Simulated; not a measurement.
Reactions of CH9NOSi2 (`C[SiH2][SiH](N)O`).

Gas-phase electronic energies from the program, PBE0-D4/def2-TZVP geometries. CCSD(T)/CBS is the MP2 limit (def2-TZVPP, def2-QZVPP) plus CCSD(T) − MP2 in def2-TZVPP, frozen cores. This one scheme is used for every species. Open shells (•) are unrestricted, without spin–orbit coupling. Each species was taken in one conformer, which may not be the lowest.

Problem. Order these by ΔE at CCSD(T)/CBS, lowest first. (Best estimate.)
A. `C[SiH2][SiH](N)O` + CH₃NH₂ → `CN[SiH](N)O` + `C[SiH3]`
B. `C[SiH2][SiH](N)O` → `C[SiH2]`• + `N[SiH]O`•
C. `C[SiH2][SiH](N)O` + H–F → `N[SiH](O)[SiH2]F` + CH₄
D. `C[SiH2][SiH](N)O` + `N[SiH](F)S` → `N[Si@H](F)S[Si@@H](N)O` + `C[SiH3]`
E. `C[SiH2][SiH](N)O` → `C[SiH2]O` + `N[SiH]`
F. `C[SiH2][SiH](N)O` + HCl → `C[SiH2][SiH](O)Cl` + NH₃
G. `C[SiH2][SiH](N)O` → `C[SiH](N)O` + `[SiH2]`
H. `C[SiH2][SiH](N)O` + SiH₄ → `N[SiH](O)[SiH2][SiH3]` + CH₄

Solution. C (-1.30 eV), D (-0.98 eV), A (-0.87 eV), F (-0.52 eV), H (-0.19 eV), E (+1.68 eV), G (+2.26 eV), B (+3.54 eV).

Largest T1 diagnostic: 0.015, for `N[SiH]`.

Wall-clock times of runs on species here: PBE0-D4/def2-TZVP vibrational analysis (15 runs), 0.9 s to 3.2 min each. They ran on 2 to 4 threads of AMD EPYC 7R13 or Arm Neoverse V2 (where recorded). Some shared hosts; development build.
